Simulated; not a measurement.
Breaking the B1–Cl4 bond in BClH2 (SMILES BCl) (multiplicity 1 held, fragments rigid). Energies count from the point at 1.742 Å.
Geometry at that point (charge 0, multiplicity 1):
```xyz
4

B     -0.0167    -0.3990    -1.1183
H     -1.0656    -0.4900    -1.6631
H      1.0164    -0.6832    -1.6253
Cl     0.0078     0.1864     0.5224
```

Restricted levels (R-, RO-) in cc, def2 and unpolarised 6-31G sets keep to the state of the molecule at rest. U- levels take the lowest unrestricted solution at each point, which mixes spins at long bonds. Curves can end on different states.

Cores are frozen in the correlated methods.

Codes used: unnamed code (Gaussian basis) for Hartree–Fock, density functionals and correlated methods. Values without a source in brackets are computed.

**Question.** One of these levels gives 7.892 eV for the energy at R = 5.575 Å. Which?
(A) U-MP2/cc-pV(D+d)Z
(B) U-HF/cc-pV(D+d)Z
(C) R-HF/cc-pV(D+d)Z

**Answer.** C, R-HF/cc-pV(D+d)Z. The others give 4.136 (U-HF/cc-pV(D+d)Z), 5.389 (U-MP2/cc-pV(D+d)Z)

Doubts at one or more of the structures used: a restricted determinant that unrestricted orbitals would lower (R-HF/cc-pV(D+d)Z); a spin-contaminated determinant (U-HF/cc-pV(D+d)Z, U-MP2/cc-pV(D+d)Z).

The program is a quantum-chemistry and plane-wave code.
